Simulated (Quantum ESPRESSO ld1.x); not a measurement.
The californium ion Cf80+, 18 electrons, occupied as [Ar] (the NIST ground configuration). Calculated with ld1.x of Quantum ESPRESSO 7.5: Dirac Kohn-Sham, PBE, spin-unpolarised, spherical densities, point nucleus.

Radial electron density D(r) = 4 pi r^2 rho(r):

r (bohr),D(r) (e/bohr)
0.001027,34.18
0.001149,39.02
0.001295,44.81
0.001449,50.83
0.001634,57.94
0.001827,65.19
0.00206,73.61
0.002304,82.01
0.002598,91.50
0.002906,100.7
0.003277,110.7
0.003665,119.9
0.004132,129.4
0.004622,137.6
0.005211,145.2
0.005829,150.8
0.006519,154.8
0.007351,157.0
0.008222,156.9
0.00927,154.6
0.01037,150.8
0.01169,145.7
0.01308,140.8
0.01474,136.5
0.01649,134.7
0.01859,136.0
0.0208,140.6
0.02345,149.1
0.02623,158.8
0.02957,168.9
0.03308,175.3
0.03729,175.7
0.04171,168.3
0.04703,151.9
0.0526,130.7
0.05931,106.2
0.06634,86.58
0.0742,74.06
0.08366,70.07
0.09358,73.18
0.1055,78.58
0.118,80.05
0.1331,73.95
0.1488,61.15
0.1678,43.35
0.1877,27.24
0.2116,14.01
0.2367,6.359
0.2669,2.232
0.2985,0.6837
0.3366,0.1505
0.3765,0.02843
0.4244,0.003518
0.4747,0.0003649

D(r) has 3 maxima, at r = 0.00771, 0.0355, 0.115 bohr, and minima at 0.0168, 0.0830 bohr, inside which lie 2.13, 10.51 electrons.

The calculation behind this took 1.3 s of wall time on one thread (processor not recorded).
